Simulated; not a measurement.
Initial-state core-level shifts of the rutherfordium ion Rf+ when its valence configuration changes from [Rn] 5f14 6d1 7s2. Method: scalar-relativistic Kohn-Sham, LDA (Slater exchange, Perdew-Wang correlation), spin-unpolarised, spherical densities, finite nucleus; Fermi nuclear charge, rms radius 5.95 fm (estimated from 0.836 A^(1/3) + 0.57 fm); computed with a radial shooting solver on a logarithmic mesh with Libxc functionals. Shifts are changes of the shell-averaged eigenvalues in eV (positive: less bound); the change of the density at the nucleus, which sets a Mossbauer isomer shift, is in e/bohr^3, on a base of 1.941e+07.

| valence | 1s | 2p | 3d | 5p | density at nucleus |
|---|---|---|---|---|---|
| 5f14 6d1 7s1 7p1 | -1.925 | -1.906 | -1.902 | -1.905 | -569 |
| 5f14 6d1 7p2 | -3.757 | -3.719 | -3.711 | -3.719 | -1202 |
| 5f14 6d1.5 7p1.5 | -2.139 | -2.073 | -2.076 | -2.080 | -1208 |
| 5f14 6d2 7s1 | +1.287 | +1.357 | +1.342 | +1.347 | -637 |
| 5f13 6d2 7s2 | -6.598 | -6.899 | -7.334 | -6.847 | +382 |
| 5f13 6d1 7s1 7p2 | -11.977 | -12.325 | -12.733 | -12.235 | -149 |
| 5f14 6d1 7s1.5 7p0.5 | -0.975 | -0.965 | -0.963 | -0.965 | -277 |
| 5f14 6d0.5 7s2 7p0.5 | -1.700 | -1.729 | -1.717 | -1.720 | +68 |
| 5f13.5 6d1.5 7s2 | -3.282 | -3.429 | -3.639 | -3.413 | +190 |

Run times: 10 timed runs behind this took 0.26 to 0.31 s of wall time each (median 0.27 s), on one thread (processor not recorded).
